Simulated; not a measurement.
Saddle point of C$_{2}$H$_{9}$AlO, singlet (C₂H₇AlO ([CH3][Al]([CH3])[OH]) + H₂ → CH₅AlO ([CH3][AlH][OH]) + CH₄; bonds formed: Al1–H6, C2–H5; bonds broken: Al1–C2, H5–H6), PBE0-D4/def2-TZVP structure:

| atom | x (Å) | y (Å) | z (Å) |
| --- | --- | --- | --- |
| Al1 | 0.2229 | -0.5108 | 0.2528 |
| C2 | 0.5268 | 1.5078 | -0.3413 |
| C3 | -1.5393 | -1.1302 | -0.2584 |
| O4 | 1.6103 | -1.4729 | 0.0514 |
| H5 | 0.3775 | 0.9523 | 1.0302 |
| H6 | 0.2111 | 0.2793 | 1.8276 |
| H7 | -0.4082 | 2.0266 | -0.5577 |
| H8 | 0.9494 | 1.1461 | -1.2904 |
| H9 | 1.2539 | 2.2272 | 0.0438 |
| H10 | -1.7461 | -2.1248 | 0.1439 |
| H11 | -2.3194 | -0.4538 | 0.1010 |
| H12 | -1.6302 | -1.1934 | -1.3467 |
| H13 | 2.4908 | -1.2533 | 0.3441 |

Energies are electronic, without zero-point energy. Barriers and step energies count from the start structure reached by relaxing down the imaginary mode; all methods use the PBE0-D4 structures, on which another method's saddle can fall below an end. Program: an electronic-structure code. Basis: def2-TZVPP, with def2-QZVPP for the basis limit. Cores are frozen in the correlated methods. B3LYP uses VWN-RPA correlation. Extrapolation: Hartree–Fock as exp(−7.88 √X), correlation as X^−2.97.

| method | barrier (kJ/mol) | step energy (kJ/mol) |
| --- | --- | --- |
| SPW92 | 80.8 | -26.9 |
| PBE-D4 | 107.6 | -25.7 |
| BLYP-D4 | 123.7 | -28.0 |
| r2SCAN-D4 | 111.2 | -26.6 |
| B97M-V | ? | -42.6 |
| PBE0-D4 | 116.2 | -28.9 |
| B3LYP-D4 | 128.9 | -30.8 |
| r2SCAN0-D4 | 119.6 | -28.9 |
| BHLYP-D4 | 140.6 | -35.5 |
| CAM-B3LYP-D4 | 131.4 | -32.8 |
| wB97X-V | 133.8 | -31.3 |
| wB97M-V | ? | -28.3 |
| B2PLYP | 134.9 | -30.3 |
| PBE-QIDH | 128.1 | -29.2 |
| RPA on PBE | ? | -31.4 |
| HF | 174.3 | -46.4 |
| MP2 | 137.8 | -25.3 |
| CCSD | 143.0 | -32.5 |
| CCSD(T) | 137.8 | -29.6 |

Problem. Fill in the withheld barriers. (To be estimated.)

Solution. Computed: wB97M-V 135.0; B97M-V 114.3; RPA on PBE 137.5 kJ/mol. Each is the energy of the saddle less that of the start structure, by the same method.

For comparison, the barrier by CCSD(T) at an estimated basis limit (MP2 extrapolated from triple and quadruple zeta, plus CCSD(T) − MP2 in triple zeta) is 136.4 kJ/mol.

No T1 diagnostic of these runs exceeds 0.011.

Labels in which every atom is bracketed show which atoms are joined, not bond orders.

For scale, one of the runs: CCSD(T)/def2-TZVPP, 261 basis functions, launched by `dft run in.yaml --threads 3 --pin off --events-out ev --progress --plain --max-ram 6092MiB`. The run took 3.3 min on 3 CPU threads of an Intel Xeon (shared host), with 2.5 GiB of host memory at its peak.
